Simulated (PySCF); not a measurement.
Ligand exchange on a metal centre used in film growth or etching (Hf Cl-OCH3). All species are isolated molecules in the gas phase. One relaxed conformer stands for each flexible species; it need not be the lowest.

The numbers are results of PySCF with PBE-D3(BJ)/def2-TZVP // BP86-D3(BJ)/def2-SVP, not measurements. All candidates: neutral, multiplicity 1. 

```yaml
HOMO–LUMO gap: 5.40 eV
HOMO: -7.65 eV
LUMO: -2.25 eV
```

Question: Which member has these values?
A. [Hf(Cl)3(OCH3)]
B. [Hf(Cl)4]
C. [Hf(Cl)(OCH3)3]

Answer: A, [Hf(Cl)3(OCH3)]. The others give [Hf(Cl)4]: 5.26 eV, -8.32 eV, -3.05 eV; [Hf(Cl)(OCH3)3]: 5.76 eV, -6.47 eV, -0.71 eV
